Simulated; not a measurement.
Q: Charge is removed step by step from the 1s level of Xe44+, starting from [Ne]. All-electron calculation, scalar-relativistic Kohn-Sham, r2SCAN, spin-unpolarised, spherical densities, finite nucleus; meta-GGA in the generalised Kohn-Sham scheme; Fermi nuclear charge, rms radius 4.7859 fm. Program: a radial shooting solver on a logarithmic mesh with Libxc functionals. At the starting occupation the eigenvalue is -37449 eV. Estimate the energy to remove one whole electron from this level, the eigenvalue at the end, and how far E(n) bends from a straight line.

A: Delta-SCF 37841 eV; final eigenvalue -38252 eV; the deviation from the straight line is -100.773 eV at 0.5 electron removed, the largest on the grid computed. Slater's transition state (half an electron removed) gives 37856 eV. Integrating minus the eigenvalue over the occupation (Janak's theorem) gives 37854 eV. In this scalar-relativistic scheme the density is built from large components alone, so the theorem holds only approximately. The mean slope of the eigenvalue, de/dn, is 803 eV per electron.

Cost: 9 timed runs behind this took 0.04 s of wall time each, on one thread (processor not recorded).
